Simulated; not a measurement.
`C#CBP` + CH₄ → `CBP` + `C#C` at 700 K and 1 bar (formal exchange of groups at a B–C bond).

Gas-phase electronic energies from the program, PBE0-D4/def2-TZVP geometries. CBS: MP2 limit from def2 TZ/QZ plus the TZ coupled-cluster correction, frozen cores. This one scheme is used for every species. One conformer a species, not always the lowest.

```
species  CCSD(T)/CBS energy (Eh)  H − E (kJ/mol)  S (J/(mol·K))
`C#CBP`               -444.17035           191.5          399.6
    CH₄                -40.46206           145.9          224.0
  `CBP`               -407.38441           235.4          389.6
  `C#C`                -77.22717           102.1          244.4
```

H − E and S are ideal-gas, rigid-rotor, harmonic terms from PBE0-D4/def2-TZVP, for one conformer and one mirror image of each species. 1 Eh = 2625.50 kJ/mol, R = 8.31446 J/(mol·K).

Q: By hand: ΔE, ΔH, ΔS and ΔG.

A: ΔE = (-407.38441) + (-77.22717) − (-444.17035) − (-40.46206) = 0.02083 Eh = 54.7 kJ/mol. Δ(H − E) = 235.4 + 102.1 − 191.5 − 145.9 = 0.1, so ΔH = 54.8 kJ/mol. ΔS = 389.6 + 244.4 − 399.6 − 224.0 = 10.4 J/(mol·K). ΔG = 54.8 − 700 × (10.4)/1000 = 47.5 kJ/mol.

Q: By hand: the equilibrium constant, and the temperature at which ΔG would vanish if ΔH and ΔS stayed fixed.

A: log₁₀ K = −ΔG/(RT ln 10) = -3.5. ΔG = 0 at ΔH/ΔS = 5269 K, far beyond where these terms or the molecules hold.

The number of gas molecules stays the same, so ΔS is small and ΔH decides. A doubt of 5 kJ/mol in ΔE shifts log₁₀ K by 0.4 here. Other conformers and mirror images would add mixing entropy, several J/(mol·K) or more a flexible species. These are equilibria of isolated gas molecules and say nothing of rates. Largest T1 diagnostic: 0.017 (customary marks: 0.02 for closed shells, 0.045 for open ones).

Wall-clock times of runs on species here (4 to 9 atoms): PBE0-D4/def2-TZVP relaxation (4 runs), 0.85 to 21 s each; PBE0-D4/def2-TZVP vibrational analysis (4 runs), 1.7 to 94 s each. They ran on 2 threads of Arm Neoverse V1 or Intel Xeon Platinum 8375C (where recorded). Some hosts were shared with other jobs. The program was a development build.
